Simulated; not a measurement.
Ne+, 9 electrons, occupied as [He] 2s2 2p5 (the NIST ground configuration).

Calculated with a radial shooting solver on a logarithmic mesh with Libxc functionals: scalar-relativistic Kohn-Sham, exchange-only r2SCAN, spin-polarised, spherical densities, finite nucleus; open shells are filled with parallel spins first; meta-GGA in the generalised Kohn-Sham scheme; Fermi nuclear charge, rms radius 3.0055 fm.

Energy parts (hartree):
total: -127.94694
kinetic: 128.21994
electron-nucleus: -303.44019
Hartree: 58.86269
exchange: -11.58938

Orbitals (lengths in bohr, moments of r in powers of bohr; r(max) is where P^2 peaks):
orbital	occ.	eigenvalue (hartree)	<r^2>	r(max)	<1/r>
1s up	1	-31.63819	0.03366	0.1027	9.627
1s down	1	-31.59106	0.03352	0.1026	9.638
2s up	1	-2.14981	0.8853	0.6688	1.707
2s down	1	-2.04409	0.9112	0.6740	1.681
2p up	3	-1.22887	0.9759	0.6031	1.552
2p down	2	-1.11676	1.042	0.6134	1.518

The highest occupied level is 2p down at -30.389 eV. The spin density at the nucleus is 0.0351 e/bohr^3 (1s -0.6295, 2s 0.6646). Summed over all electrons, <r^2> = 6.875 bohr^2, which gives a Langevin (diamagnetic) susceptibility term of -5.44 x 10^-6 cm^3/mol. The electron density at the nucleus is 649.6 e/bohr^3 (large components only). For comparison, the ionisation energy in NIST's Atomic Spectra Database is 40.963 eV (measured). In exact Kohn-Sham theory the highest level is minus the ionisation energy, but local and semilocal functionals leave it too shallow, through self-interaction and a potential that decays too fast; potentials with the right tail come closer.

Cost: the run behind this took 0.13 s on one thread (processor not recorded).
